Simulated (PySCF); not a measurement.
Species: C₅H₈O₂S.
SMILES with atom numbers: `[CH3:1][C:2]1=[CH:3][CH2:4][CH2:5][S:6]1(=[O:7])=[O:8]` (hydrogens: H9, H10, H11 on C1; H12 on C3; H13, H14 on C4; H15, H16 on C5)

The calculation used TDDFT PBE0/def2-SVPD, vertical, gas phase, core orbitals frozen in the response in PySCF 2.14.0, density-fitted response routines. Geometry: GFN2-xTB, one conformer, isolated molecule.

Task: What does the calculation give for the low-lying excited states?

Result: 

```tsv
state	E (eV)	E (kJ/mol)	λ (nm)	f	|μ| (D)	main configurations (H = HOMO, L = LUMO)
S1	6.20	599	199.9	0.0036	0.39	H-1→L (92%)
S2	6.55	632	189.2	0.126	2.25	H→L (78%), H-2→L (10%)
S3	7.11	686	174.4	0.0023	0.29	H→L+1 (77%), H-2→L (19%)
S4	7.21	696	171.9	0.048	1.32	H-2→L (62%), H→L+1 (18%)
S5	7.44	718	166.6	0.0059	0.46	H→L+2 (40%), H-4→L (36%), H-3→L (17%)
S6	7.53	727	164.6	0.0075	0.51	H→L+2 (52%), H-4→L (30%), H-3→L (12%)
```

Triplets, Tamm–Dancoff:

| state | E (eV) | λ (nm) | main configurations (H = HOMO, L = LUMO) |
| --- | --- | --- | --- |
| T1 | 4.37 | 284.0 | H→L (85%) |
| T2 | 5.90 | 210.2 | H-1→L (95%) |

The lowest singlet comes at 200 nm (599 kJ/mol) in the ultraviolet; it is very weak; its leading configuration is HOMO-1→LUMO (92%). The most intense listed level is S2 at 6.55 eV (189 nm, f = 0.126), 0.35 eV above S1. Löwdin shares by element: HOMO carbon 48% or more, oxygen 30% (atoms not listed hold the other 22%); LUMO carbon 68% or more, hydrogen 6% or more (atoms not listed hold the other 26%). Of the 6 states listed, 2 reach f = 0.01 and none stays under 0.0005. The oscillator strengths of these states sum to 0.193; summed over the whole spectrum of an exact calculation they would give the number of electrons, 70 (Thomas–Reiche–Kuhn). Weighted by f, the mean energy of these states is 6.78 eV. No computed singlet lies in the visible range (380 to 750 nm); the lowest, at 200 nm, stands 2.94 eV above its violet end (3.26 eV). Only the lowest 6 singlets were computed, as vertical energies without vibronic structure.

Timing: the TDDFT PBE0/def2-SVPD run behind this (16 atoms in its input) took 44 s on one thread of Arm Neoverse V1, with a peak memory of 0.97 GiB. The host was shared, so the time is rough.
